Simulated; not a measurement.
Removal energies from the lawrencium ion Lr2+, [Rn] 5f14 7s1, by Delta-SCF beside the eigenvalue of the level emptied. Method: scalar-relativistic Kohn-Sham, BLYP, spin-polarised, spherical densities, finite nucleus; Fermi nuclear charge, rms radius of each element as measured or else 0.836 A^(1/3) + 0.57 fm; computed with a radial shooting solver on a logarithmic mesh with Libxc functionals. Open shells are filled with parallel spins first.

| removed from | final configuration | Delta-SCF (eV) | -eigenvalue (eV) |
|---|---|---|---|
| 7s | [Rn] 5f14 | 22.195 | 18.655 |
| 5f | [Rn] 5f13 7s1 | 36.070 | 27.973 |
| 6p | [Hg] 5f14 6p5 7s1 | 52.274 | 45.930 |
| 6s | [Xe] 4f14 5d10 5f14 6s1 6p6 7s1 | 94.223 | 86.935 |

Run times: 5 timed runs behind this needed 0.51 to 0.53 s of wall time each (median 0.52 s), on one thread (processor not recorded).
